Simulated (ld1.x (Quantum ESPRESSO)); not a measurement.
**Configuration tests for Yb (TM semilocal)**

```json
{
  "Element": "ytterbium",
  "Generator": "ld1.x (Quantum ESPRESSO) 7.5",
  "Type": "norm-conserving Troullier–Martins (semilocal form)",
  "Functional": "PBE",
  "Relativity": "scalar-relativistic",
  "Frozen core": "[Kr] 4d10",
  "Valence charge": "24",
  "Reference configuration": "4f14 5s2 5p6 5d0 6s2 6p0",
  "Partial waves": "5s (bound): rc 1.35 bohr; 5d (bound, empty): rc 2.15 bohr; 4f (bound): rc 0.55 bohr; 5p (bound): rc 2.05 bohr",
  "Local potential": "the p channel",
  "Core correction": "Bessel-smoothed model core inside 0.55 bohr"
}
```

Occupied shells without a wave of their own: 6s. They enter only through the test configuration that unscreens the potential, and ld1.x also counts them in the model core charge.

Energies are relative to the spin-unpolarised reference configuration 4f14 5s2 5p6 5d0 6s2 6p0; without spin polarisation the order of configurations can differ from experiment.

ld1.x takes every shell without a wave as core, so the model core holds the 6s electrons as well and exchange and correlation see them twice. This cancels in the reference configuration, but the file is broken for other ones, and its errors say nothing about a proper core correction.

```json
{"valence configuration": "4f14 5s2 5p6 5d0 6s1 6p0", "charge": "+1", "ΔE all-electron (eV)": "6.531", "error AE − PS (meV)": "-225"}
{"valence configuration": "4f14 5s2 5p6 5d0 6s0 6p0", "charge": "+2", "ΔE all-electron (eV)": "18.777", "error AE − PS (meV)": "-799"}
{"valence configuration": "4f13 5s2 5p6 5d0 6s0 6p0", "charge": "+3", "ΔE all-electron (eV)": "45.362", "error AE − PS (meV)": "-937"}
{"valence configuration": "4f14 5s2 5p6 5d1 6s1 6p0", "charge": "0", "ΔE all-electron (eV)": "3.258", "error AE − PS (meV)": "-82"}
{"valence configuration": "4f13 5s2 5p6 5d1 6s1 6p0", "charge": "+1", "ΔE all-electron (eV)": "12.294", "error AE − PS (meV)": "-134"}
{"valence configuration": "4f14 5s1 5p6 5d0 6s2 6p0", "charge": "+1", "ΔE all-electron (eV)": "61.100", "error AE − PS (meV)": "-83"}
{"valence configuration": "4f14 5s2 5p6 5d0.5 6s1.5 6p0", "charge": "0", "ΔE all-electron (eV)": "1.628", "error AE − PS (meV)": "-37"}
```

Levels in the configuration 4f14 5s2 5p6 5d0.5 6s1.5 6p0:

```json
{"level": "4f", "all-electron (eV)": "-2.859", "pseudo (eV)": "-2.840"}
{"level": "5s", "all-electron (eV)": "-54.734", "pseudo (eV)": "-54.737"}
{"level": "5p", "all-electron (eV)": "-27.259", "pseudo (eV)": "-27.261"}
{"level": "5d", "all-electron (eV)": "-0.668", "pseudo (eV)": "-0.676"}
{"level": "6s", "all-electron (eV)": "-3.931", "pseudo (eV)": "-4.017"}
```

These tests converged, but a pseudo level misses the all-electron one widely, so the file describes the atom poorly there or has found another state: 4f14 5s2 5p6 5d0 6s1 6p0: empty 6p by 3.4 eV; 4f14 5s2 5p6 5d0 6s0 6p0: empty 6p by 4.9 eV.

A Bessel basis up to 400 Ry misses an occupied level by 0.28 Ry, so cutoffs and ghosts were not judged.

Run time: the calculation behind this took 3.4 s (wall time) on one thread (processor not recorded).
